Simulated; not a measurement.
One composition, many first guesses: [H7O7Si2]+, drawn as O[Si](O)(O)O[Si](O)(O)[OH2+]. Multiplicity 1 throughout.

Each start was first relaxed at a cheaper level, as named. Atoms are numbered as in the pre-relaxed start A:

```xyz
16

O      1.0929     1.4305    -2.2274
Si     0.4360     0.1634    -1.5152
O      0.8244    -1.2110    -2.2282
O     -1.2119     0.1707    -1.4004
O      0.8265     0.1293     0.0894
Si     0.1683    -0.1098     1.5204
O     -0.0911     1.1861     2.4081
O      0.6961    -1.3571     2.3461
O     -1.5185    -0.4456     1.0409
H      1.1250     2.3174    -1.8766
H      1.6780    -1.3772    -2.6212
H     -1.7296     0.0363    -2.1943
H      0.5239     1.5511     3.0404
H      1.0242    -2.1831     1.9939
H     -2.2301    -0.0703     1.5772
H     -1.6146    -0.2309     0.0471
```
Charge +1, spin multiplicity 1.

The numbers are results of PBE0/def2-SVP, restricted, not measurements.

```tsv
	start	first stationary point	final structure	point group; torsions O1-Si2-O5-Si6, Si2-O5-Si6-O9 (°)	ΔE (kcal/mol)
A	torsions set: O1-Si2-O5-Si6 = -60 deg, Si2-O5-Si6-O9 = 180 deg; pre-relaxed with GFN2-xTB	minimum	same bonds	C1; 126, 2	0.0
B	flat 2D drawing taken as the geometry; pre-relaxed with GFN2-xTB	very flat minimum	complex of H3O3Si + H2O3Si + H2O (closest contact O···H 1.3 Å, total charge +1), O.O=[Si](O)O.O[Si](O)=[OH+]	C1	89.0
C	reference geometry (rough xTB geometry); pre-relaxed with GFN2-xTB	minimum	same bonds	C1; -127, 19	0.6
D	torsions set: O1-Si2-O5-Si6 = 180 deg, Si2-O5-Si6-O9 = 180 deg; pre-relaxed with GFN2-xTB	minimum	same bonds	C1; 153, -139	11.0
```

ΔE is the electronic energy of the final structure above the lowest one found. Bonds are judged by distance (1.2 times the sum of covalent radii, 1.32 for bridging hydrogen, 1.5 where pieces are held stiffly; atoms across a flat four-ring of two O, N, S or halogen bridges, and doubly bridged s-block atoms, are not joined). These are local relaxations, not a global search.
B: Which piece holds the charge is not read from the run.
B: Distances between the pieces and their soft modes are only loosely converged.
